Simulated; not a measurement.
Cost and result up the ladder for AlH2(nPr) (C₃H₉Al) (13 atoms). Charge 0, multiplicity 1. Geometry: B3LYP-D4/def2-SVP.

Cartesian coordinates in Å:
```
Al 2.1016 -1.2012 0.2770
C 0.3955 -0.2820 0.6124
C -0.3872 0.2407 -0.6037
C -1.6775 0.9751 -0.2346
H 2.8753 -1.8901 1.4838
H 2.7368 -1.2552 -1.1810
H 0.6175 0.5560 1.3062
H -0.2433 -0.9574 1.2166
H -0.6303 -0.5996 -1.2794
H 0.2554 0.9131 -1.2007
H -1.4669 1.8512 0.4020
H -2.2163 1.3316 -1.1281
H -2.3607 0.3176 0.3293
```

The program on 2 threads of Intel Xeon Platinum 8375C on a shared host. Times are rough, and most runs start from the orbitals of an earlier one. ωB97M-V/def2-TZVP serves as the yardstick here, not as an exact answer. Differences are given only for rows in sets of like size (and for xTB, whose basis is part of the method), since another set adds its own error. Binding counts from free atoms at the same level (Al doublet, C triplet, H doublet; other spins of the atoms weren't run), without zero-point energy or a counterpoise term.

Correlated methods freeze 8 core orbitals. Another isomer (singlet) lies 1.06 eV lower at PBE0-D4/def2-TZVP; other spin states weren't run for this one.

Correlated methods converge slowly with the basis.

```
                         level  functions  wall time  binding energy per atom (eV)  difference from ωB97M-V/def2-TZVP (eV)
                  HF/def2-TZVP        184      1.7 s                          2.81                                   -0.87
               PBE-D4/def2-SVP        105      1.7 s                          3.73                                       –
              PBE0-D4/def2-SVP        105      1.9 s                          3.71                                       –
           revPBE-D4/def2-TZVP        184      2.8 s                          3.64                                   -0.04
PBE-D4/def2-TZVP (with forces)        184      3.3 s                          3.70                                    0.02
             PBE0-D4/def2-TZVP        184        4 s                          3.68                                    0.00
           r2SCAN-D4/def2-TZVP        184        4 s                          3.68                                    0.00
             ωB97M-V/def2-TZVP        184       11 s                          3.68                                    0.00
             CCSD(T)/def2-TZVP        184       37 s                          3.55                                   -0.13
```
